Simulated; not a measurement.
An input meant for C6H18Mo2O6⁻, that is Mo2(OMe)6 with one electron more (charge -1, doublet; atoms displaced at random, 0.15 Å in each coordinate).

```yaml
crystal:
  periodic: [false, false, false]
  atoms:
    - {symbol: Mo, position_ang: [0.336045, -0.588561, 1.010133]}
    - {symbol: O, position_ang: [-0.786836, -2.195899, 1.385202]}
    - {symbol: C, position_ang: [-2.195614, -2.409823, 0.719578]}
    - {symbol: O, position_ang: [1.176946, 0.126786, 2.213006]}
    - {symbol: C, position_ang: [1.040977, 1.984690, 2.356790]}
    - {symbol: O, position_ang: [2.021724, -1.357320, -0.348013]}
    - {symbol: C, position_ang: [2.616335, -1.594651, -1.424255]}
    - {symbol: Mo, position_ang: [-0.363793, 0.485273, -0.461866]}
    - {symbol: O, position_ang: [1.124269, 1.456016, -0.868486]}
    - {symbol: C, position_ang: [2.160796, 1.704735, -0.641115]}
    - {symbol: O, position_ang: [-0.844103, -0.661747, -1.790679]}
    - {symbol: C, position_ang: [-1.527111, -0.599605, -2.978774]}
    - {symbol: O, position_ang: [-1.762298, 1.353058, 0.221727]}
    - {symbol: C, position_ang: [-2.370356, 1.100953, 1.783320]}
    - {symbol: H, position_ang: [-2.199081, -3.003360, 0.271266]}
    - {symbol: H, position_ang: [-2.682934, -2.862692, 1.835566]}
    - {symbol: H, position_ang: [-2.686508, -1.441802, 0.458276]}
    - {symbol: H, position_ang: [0.212806, 2.207374, 1.668425]}
    - {symbol: H, position_ang: [2.109724, 2.058375, 2.761426]}
    - {symbol: H, position_ang: [0.340241, 1.898426, 3.457885]}
    - {symbol: H, position_ang: [3.647684, -1.845094, -1.259488]}
    - {symbol: H, position_ang: [2.200423, -0.670931, -1.763687]}
    - {symbol: H, position_ang: [2.014709, -2.478085, -1.850455]}
    - {symbol: H, position_ang: [2.706270, 1.147978, 0.092612]}
    - {symbol: H, position_ang: [2.354143, 3.106856, -0.113602]}
    - {symbol: H, position_ang: [3.015598, 2.030195, -1.691421]}
    - {symbol: H, position_ang: [-2.280469, -1.025847, -3.255427]}
    - {symbol: H, position_ang: [-1.792372, 0.580314, -3.011400]}
    - {symbol: H, position_ang: [-0.835161, -0.896331, -3.811633]}
    - {symbol: H, position_ang: [-2.084640, 0.119848, 2.219203]}
    - {symbol: H, position_ang: [-3.734799, 1.108710, 1.533295]}
    - {symbol: H, position_ang: [-2.072067, 1.893948, 2.147305]}
basis:
  gaussian: {orbitals: def2-mTZVP}
total_charge: -1
magnetization: {spin_polarized: true, initial_magnetization: 1}
hamiltonian: {xc: {name: B3LYP-D3}}
```

```sh
$ dft run in.yaml --threads 4 --pin off --events-out ev --progress --plain --max-ram 6963MiB
```

Shortened log:

```
Error: YAML parse error: error: line 40 column 19: hamiltonian.xc: no functional is named "B3LYP-D3"; the names, which are not case-sensitive, are SVWN5, SPW92, PBE, PBE0, PBEsol, revPBE, revPBE0, RPBE, rPW86-PBE, HSE06, wPBEh, LC-wPBE, HISS, HF, BLYP, B3LYP, B3LYP5, BHLYP, CAM-B3LYP, r2SCAN, r2SCANh, r2SCAN0, r2SCAN50, B97, wB97, wB97X, wB97X-V, B97M-V, wB97M-V, B2PLYP, B2GP-PLYP, PBE0-DH, PBE-QIDH
38 | total_charge: -1
39 | magnetization: {spin_polarized: true, initial_magnetization: 1}
40 | hamiltonian: {xc: {name: B3LYP-D3}}
```

In this input the method's name isn't one that the program takes here. The input was rejected before any iteration.

Timing: the run behind this (32 atoms in its input) lasted 0.05 s of wall time on 4 threads of AMD EPYC 9R45. The host was shared with other jobs. The program was a development build.
